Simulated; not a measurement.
Consider the cleavage of the Al–Si bond: `O=C[Te][SiH2][AlH2]` + tert-butanol → `CC(C)(C)[O][AlH2]` + `O=C[Te][SiH3]`.

Calculated with an electronic-structure code (gas phase, PBE0-D4/def2-TZVP geometries, no zero-point term in ΔE). CBS: MP2 limit from def2 TZ/QZ plus the TZ coupled-cluster correction, frozen cores. Functionals use def2-TZVPP. def2 core potentials past Kr. For Te outer-core shells are correlated without core-valence functions, which leaves a few kJ/mol of doubt a bond. Each species was taken in one conformer, which may not be the lowest. Close contacts that the SMILES don't draw, and that count in the energies: Al···Te 2.86 Å in `O=C[Te][SiH2][AlH2]`.

CCSD(T)/CBS gives -25.0 kcal/mol.

Task: Another level gave -21.2 kcal/mol. Which?
A. CCSD(T)/def2-TZVPP
B. SCS-MP2/def2-TZVPP
C. PBE0/def2-TZVPP
D. ωB97X-V/def2-TZVPP

Result: C. PBE0 -21.2, CCSD(T)/def2-TZVPP -25.7, ωB97X-V -26.8, SCS-MP2/def2-TZVPP -28.9 kcal/mol.

Largest T1 diagnostic among the species: 0.016.

In def2-TZVPP, CCSD(T) changes the Hartree–Fock value by +8.9 kcal/mol (the triples alone add +1.5 kcal/mol) and MP2 changes it by +7.4 kcal/mol. From PBE to PBE0 (25 % exact exchange), in def2-TZVPP and without D4, ΔE moves by −1.2 kcal/mol.

CCSD(T)/CBS has its own doubt, a few kJ/mol and more with outer-core shells, so smaller differences from it don't rank the levels.

Wall times of runs on species here (8 to 17 atoms): PBE0-D4/def2-TZVPP single point (4 runs), 2.7 to 11 s each on 2 to 4 threads, plus one NVIDIA H100 GPU for one of the runs; PBE0-D4/def2-TZVP vibrational analysis, 3.6 min on 4 threads. The processor was Arm Neoverse V1 (where recorded). Some hosts and some GPUs were shared, so the times are rough. The program was a development build.
